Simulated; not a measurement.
Problem. Species: Cm LI. Configuration: [Kr] 4d10 (the NIST ground configuration). All-electron calculation, scalar-relativistic Kohn-Sham, PBE, spin-polarised, spherical densities, finite nucleus; Fermi nuclear charge, rms radius 5.8153 fm. Program: a radial shooting solver on a logarithmic mesh with Libxc functionals. Some entries of the table are withheld. Estimate them.

orbital,occ.,eigenvalue (eV),<r^2> (bohr^2)
1s,2,-131125.6,0.0002317
2s,2,-26894.22,(1)
2p,6,-22450.00,(2)
3s,2,-8659.192,0.02175
3p,6,-7430.752,0.02357
3d,10,-6447.598,0.01959
4s,2,-3796.779,0.08949
4p,6,-3360.053,0.1011
4d,10,-2972.626,0.1024
5s,0,-2103.996,0.2731
5p,0,-1914.161,0.3083

Solution. 
(1) 2s <r^2> (bohr^2): 0.003441
(2) 2p <r^2> (bohr^2): 0.003149

Run time: the run behind this took 0.19 s of wall time on one thread (processor not recorded).
